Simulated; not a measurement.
Consider the redistribution: `C[SiH](F)CS` + `C[SiH2][AlH][OH]` → `O[SiH](F)CS` + `[CH3][AlH][SiH2]C`.

Calculated with an electronic-structure code (gas phase, PBE0-D4/def2-TZVP geometries, no zero-point term in ΔE). CCSD(T)/CBS is the MP2 limit (def2-TZVPP, def2-QZVPP) plus CCSD(T) − MP2 in def2-TZVPP, frozen cores. Functionals use def2-TZVPP. One conformer a species, not always the lowest.

```tsv
species	ωB97M-V energy (Eh)
`C[SiH](F)CS`	-868.02006
`C[SiH2][AlH][OH]`	-649.48608
`O[SiH](F)CS`	-904.00254
`[CH3][AlH][SiH2]C`	-613.48830
```

**Question.** Work out ΔE.

**Answer.** ΔE = (-904.00254) + (-613.48830) − (-868.02006) − (-649.48608) = 0.01530 Eh = +9.6 kcal/mol. CCSD(T)/CBS gives +9.8 kcal/mol.

Largest T1 diagnostic among the species: 0.012.

In def2-TZVPP, CCSD(T) changes the Hartree–Fock value by +0.8 kcal/mol (the triples alone add +0.0 kcal/mol) and MP2 changes it by +1.4 kcal/mol.

Wall-clock times of runs on species here: CCSD(T)/def2-TZVPP single point (4 runs), 1.8 to 4.2 min each. They ran on 2 to 4 threads of various Arm Neoverse and Intel Xeon processors. Shared hosts; development build.
